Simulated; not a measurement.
C$_{2}$H$_{5}$NSi, SMILES `C[SiH]1C=N1`. The species carries charge 0 and has multiplicity 1.

Cartesian coordinates in Å:
```
C -0.443 -0.299 -1.300
Si 0.130 0.591 0.223
C 0.328 -0.186 1.810
N 1.452 -0.113 1.208
H 0.164 -0.013 -2.163
H -0.361 -1.378 -1.159
H -1.484 -0.056 -1.526
H 0.104 2.066 0.116
H 0.111 -0.612 2.791
```

Question: List the harmonic frequencies (cm⁻¹, unscaled) at PBE0-D4/def2-TZVP. (Estimate.)

Answer: Computed: 111, 230, 246, 585, 637, 716, 733, 779, 842, 854, 919, 1184, 1278, 1443, 1446, 1591, 2255, 3053, 3098, 3132, 3151.

Question: Is this a minimum?

Answer: Yes, all 21 modes are real.

Question: Give the ideal-gas thermochemistry at 298.15 K and 1 bar (rigid rotor, harmonic oscillator; point group C1, symmetry number 1).

Answer: Zero-point energy 169.2 kJ/mol; H(298) − E = 185.8 kJ/mol; entropy 302.7 J/(mol·K), of which translation 162.0, rotation 102.5, vibration 38.2; G(298) − E = 95.5 kJ/mol.

Question: And at 400, 500, 600, 800 and 1000 K?

Answer: 
```json
{"T (K)": "400", "H − E (kJ/mol)": "195.2", "S (J/mol/K)": "329.9", "G − E (kJ/mol)": "63.3"}
{"T (K)": "500", "H − E (kJ/mol)": "206.2", "S (J/mol/K)": "354.3", "G − E (kJ/mol)": "29.1"}
{"T (K)": "600", "H − E (kJ/mol)": "218.5", "S (J/mol/K)": "376.6", "G − E (kJ/mol)": "-7.5"}
{"T (K)": "800", "H − E (kJ/mol)": "246.1", "S (J/mol/K)": "416.2", "G − E (kJ/mol)": "-86.9"}
{"T (K)": "1000", "H − E (kJ/mol)": "276.8", "S (J/mol/K)": "450.5", "G − E (kJ/mol)": "-173.6"}
```

Wall times of runs on this molecule (9 atoms): PBE0-D4/def2-TZVP relaxation, 22 s; PBE0-D4/def2-TZVP vibrational analysis, 94 s. They ran on 2 threads of Intel Xeon at 2.6 GHz. The hosts were shared with other jobs. The program was a development build.
